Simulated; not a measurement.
SiH2Me(nBu) (C5H14Si), relaxed as a singlet with RKS PBE-D4/def2-SVP, starting from the GFN2-xTB geometry. Force threshold 0.02 eV/Å.

Another isomer (singlet) lies 0.90 eV lower at PBE0-D4/def2-TZVP; other spin states weren't run for this one.

Start:

```xyz
20

C     1.830    2.853    0.129
C     0.317    0.150    0.128
C    -0.263   -1.011   -0.674
C    -0.847   -2.124    0.200
C    -2.104   -1.701    0.951
Si    1.142    1.467   -0.970
H     2.236    0.855   -1.739
H     0.154    2.020   -1.908
H     2.561    2.474    0.837
H     1.043    3.339    0.697
H     2.319    3.615   -0.470
H     1.043   -0.245    0.843
H    -0.476    0.611    0.719
H    -1.041   -0.637   -1.342
H     0.525   -1.438   -1.299
H    -1.089   -2.978   -0.438
H    -0.089   -2.453    0.916
H    -2.521   -2.546    1.495
H    -1.885   -0.914    1.669
H    -2.856   -1.335    0.256
```

| step | energy (eV) | largest force component (eV/Å) | SCF passes |
| --- | --- | --- | --- |
| 1 | -13273.4561 | 1.045 | 20 |
| 2 | -13273.5937 | 0.292 | 19 |
| 3 | -13273.6066 | 0.059 | 20 |
| 4 | -13273.6073 | 0.023 | 20 |
| 5 | -13273.6073 | 0.023 | 13 |
| 6 | -13273.6074 | 0.002 | 20 |

Force components are those of the run's own axes.

End:

```csv
atom,x (Å),y (Å),z (Å)
C1,1.8416,2.8862,0.1285
C2,0.3228,0.1483,0.1204
C3,-0.2484,-1.0366,-0.6751
C4,-0.8759,-2.1462,0.1847
C5,-2.1181,-1.7170,0.9682
Si6,1.1524,1.4855,-0.9409
H7,2.2677,0.8637,-1.7474
H8,0.1471,2.0405,-1.9220
H9,2.5982,2.5025,0.8432
H10,1.0339,3.3720,0.7133
H11,2.3259,3.6643,-0.4954
H12,1.0730,-0.2138,0.8601
H13,-0.4736,0.6444,0.7186
H14,-1.0096,-0.6648,-1.3984
H15,0.5591,-1.4819,-1.2969
H16,-1.1383,-3.0008,-0.4765
H17,-0.1066,-2.5357,0.8890
H18,-2.5499,-2.5636,1.5395
H19,-1.8917,-0.9124,1.6979
H20,-2.9096,-1.3347,0.2892
```

By distances, no bond broke or formed. The bond that changes most is Si6–H8, from 1.47 to 1.51 Å (atoms count from 1).

No frequencies were taken in this run, so the end may be a saddle point.

Hardware: 4 threads of Arm Neoverse V1 on a shared host. Wall time 9 s.
